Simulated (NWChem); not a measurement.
|  | SMILES | formula | geometry optimised at |
|---|---|---|---|
| A | COc1ccc[se]1 | C5H6OSe | PBE0/def2-SVP |
| B | CN[SiH2][SiH3] | CH9NSi2 | PBE-D3(BJ)/def2-SVP |
| C | [Si](OC)Br | CH3BrOSi, singlet | PBE-D3(BJ)/def2-SVP |
| D | C#CB(C)C#C | C5H5B | PBE0/def2-SVP |

Task: Rank by dipole moment, lowest first, as NWChem gives it at PBE/6-31G*. Flexible species stand in one conformer each, which need not be the lowest.

Result: D (0.23 D), B (1.51 D), A (1.79 D), C (2.14 D)
